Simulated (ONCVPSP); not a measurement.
Plane-wave convergence, ONCV potential for uranium (U)

ONCVPSP 4.0.1 input, shortened (lines: element, Z, core and valence counts, functional; n l f; lmax; l rc ep ncon nbas qcut; lloc lpopt rc5 dvloc0; l nproj debl; icmod fcfact rcfact), BLYP, scalar-relativistic:

```
  U 92.00   13    5  -106131      upf
    1    0    2.00
    2    0    2.00
    2    1    6.00
    3    0    2.00
    3    1    6.00
    3    2   10.00
    4    0    2.00
    4    1    6.00
    4    2   10.00
    4    3   14.00
    5    0    2.00
    5    1    6.00
    5    2   10.00
    5    3    3.00
    6    0    2.00
    6    1    6.00
    6    2    1.00
    7    0    1.75
    3
    0    2.35    0.00    4    7    4.50
    1    1.80    0.00    4    7    5.10
    2    3.05    0.00    3    6    2.70
    3    1.20    0.00    4    7   10.70
    4    5    1.00    0.00
    0    2    3.00
    1    1    0.60
    2    2    0.50
    3    2    2.10
    1    0.35    0.00
```

Question: For each optimised wave give the share of its norm inside rc, the residual kinetic energy above qcut (Ha) and the cutoffs (Ha) for errors of 10, 1, 0.1 and 0.01 mHa per electron.

Answer:

```tsv
wave	norm inside rc	residual KE	10 mHa	1 mHa	0.1 mHa	0.01 mHa
6s	0.956	9.1e-05	6.0	8.2	10.0	22.3
7s	0.080	1.2e-04	4.7	8.1	10.6	25.3
6p	0.527	1.4e-03	9.8	14.2	38.7	46.4
6d	0.534	3.1e-03	3.0	5.2	13.7	24.3
d projector 2	0.233	6.2e-03	3.4	4.8	11.3	24.2
5f	0.409	4.7e-04	44.1	54.0	114.4	143.7
f projector 2	0.158	7.3e-04	45.6	56.0	85.3	143.1
```

The occupied waves need 54 Ha and 114 Ha for 1 and 0.1 mHa. Note: ghosts flagged at negative energy: s at -350.6 eV, p at -240.1 eV, d at -246.1 eV; no localised positive-energy state flagged. A true bound ghost makes a file unfit for plane-wave use.

Timing: the ONCVPSP run behind this needed 6.4 s on one thread (processor not recorded).
